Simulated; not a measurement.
Results of a calculation; reference values are marked as such.
Lr III, 101 electrons, occupied as [Rn] 5f14 7s1.

Code: a radial shooting solver on a logarithmic mesh with Libxc functionals. Model: scalar-relativistic Kohn-Sham, LDA (Slater exchange, Perdew-Wang correlation), spin-polarised, spherical densities, finite nucleus; open shells are filled with parallel spins first (spin-orbit coupling, left out, can overturn this in heavy ions); Fermi nuclear charge, rms radius 5.95 fm (estimated from 0.836 A^(1/3) + 0.57 fm).

Energy parts (eV):
total: -1019705.37
kinetic: 1267044.19
electron-nucleus: -2642974.46
Hartree: 371571.43
exchange-correlation: -15346.54

Orbitals (lengths in bohr, moments of r in powers of bohr; r(max) is where P^2 peaks):
| orbital | occ. | eigenvalue (eV) | <1/r> | <r> | r(max) |
|---|---|---|---|---|---|
| 1s up | 1 | -153654.4 | 152.9 | 0.01143 | 0.006499 |
| 1s down | 1 | -153654.4 | 152.9 | 0.01143 | 0.006499 |
| 2s up | 1 | -30079.83 | 36.12 | 0.04793 | 0.04018 |
| 2s down | 1 | -30079.82 | 36.12 | 0.04793 | 0.04018 |
| 2p up | 3 | -23841.84 | 27.98 | 0.04634 | 0.03567 |
| 2p down | 3 | -23841.84 | 27.98 | 0.04634 | 0.03567 |
| 3s up | 1 | -7870.083 | 13.13 | 0.1242 | 0.1148 |
| 3s down | 1 | -7870.079 | 13.13 | 0.1242 | 0.1148 |
| 3p up | 3 | -6181.238 | 10.89 | 0.1312 | 0.1206 |
| 3p down | 3 | -6181.234 | 10.89 | 0.1312 | 0.1206 |
| 3d up | 5 | -4964.330 | 9.951 | 0.1202 | 0.09920 |
| 3d down | 5 | -4964.326 | 9.951 | 0.1202 | 0.09920 |
| 4s up | 1 | -2142.235 | 5.760 | 0.2660 | 0.2544 |
| 4s down | 1 | -2142.228 | 5.760 | 0.2660 | 0.2544 |
| 4p up | 3 | -1593.286 | 4.886 | 0.2919 | 0.2779 |
| 4p down | 3 | -1593.277 | 4.886 | 0.2919 | 0.2778 |
| 4d up | 5 | -1129.811 | 4.400 | 0.3014 | 0.2803 |
| 4d down | 5 | -1129.802 | 4.400 | 0.3014 | 0.2803 |
| 4f up | 7 | -669.8806 | 4.059 | 0.2898 | 0.2383 |
| 4f down | 7 | -669.8728 | 4.059 | 0.2898 | 0.2383 |
| 5s up | 1 | -514.3375 | 2.691 | 0.5349 | 0.5139 |
| 5s down | 1 | -514.3283 | 2.691 | 0.5349 | 0.5139 |
| 5p up | 3 | -335.9292 | 2.263 | 0.6101 | 0.5786 |
| 5p down | 3 | -335.9180 | 2.263 | 0.6101 | 0.5786 |
| 5d up | 5 | -174.6648 | 1.905 | 0.7019 | 0.6429 |
| 5d down | 5 | -174.6472 | 1.905 | 0.7019 | 0.6429 |
| 6s up | 1 | -87.6034 | 1.138 | 1.172 | 1.070 |
| 6s down | 1 | -87.5428 | 1.139 | 1.171 | 1.070 |
| 6p up | 3 | -46.6379 | 0.8632 | 1.498 | 1.314 |
| 6p down | 3 | -46.4597 | 0.8665 | 1.492 | 1.313 |
| 5f up | 7 | -28.5284 | 1.348 | 0.9883 | 0.7632 |
| 5f down | 7 | -28.4694 | 1.350 | 0.9853 | 0.7630 |
| 7s up | 1 | -18.9628 | 0.4230 | 2.958 | 2.657 |
| 7s down | 0 | -18.0793 | 0.4236 | 2.964 | 2.640 |

The highest occupied level is 7s up at -18.963 eV. The density falls to 0.001 e/bohr^3 at r = 4.00 bohr. The spin density at the nucleus is 600.2 e/bohr^3 (1s 1.8, 2s 0.4, 3s 0.2, 4s -0.2, 5s 0.2, 6s -5.4, 7s 603.0). Spin moment in Bohr magnetons: 1. The electron density at the nucleus is 1.773e+07 e/bohr^3 (large components only). For comparison, the ionisation energy in NIST's Atomic Spectra Database is 21.80 eV (theoretical). In exact Kohn-Sham theory the highest level is minus the ionisation energy, but local and semilocal functionals leave it too shallow, through self-interaction and a potential that decays too fast; potentials with the right tail come closer. Summed over all electrons, <r^2> = 56.71 bohr^2, which gives a Langevin (diamagnetic) susceptibility term of -44.9 x 10^-6 cm^3/mol.

The calculation behind this took 0.32 s of wall time on one thread (processor not recorded).
